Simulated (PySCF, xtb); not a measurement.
Ga(H)(OH)2(OH2) (GaH5O3), SMILES O.[OH][GaH][OH] (of its parts, which are bonded in the computed structure), neutral, multiplicity 1. One conformer was computed; it need not be the lowest.

Harmonic wavenumbers (cm⁻¹) from GFN2-xTB (xtb 6.7.1) at its own minimum, in rising order: 91, 155, 171, 192, 245, 257, 305, 400, 412, 479, 481, 511, 553, 567, 600, 1429, 1896, 3464, 3486, 3726, 3729.

What does PySCF 2.14.0 with ωB97X-D3(BJ)/def2-SVP give at its own minimum? (The exact figures need the calculation; the answer reports its results.)

74, 165, 169, 204, 227, 337, 416, 545, 605, 669, 687, 709, 721, 779, 792, 1629, 2038, 3716, 3796, 3946, 3946. Paired by order, the mean absolute difference is 147 cm⁻¹ and the zero-point energies are 33.1 and 37.4 kcal/mol.
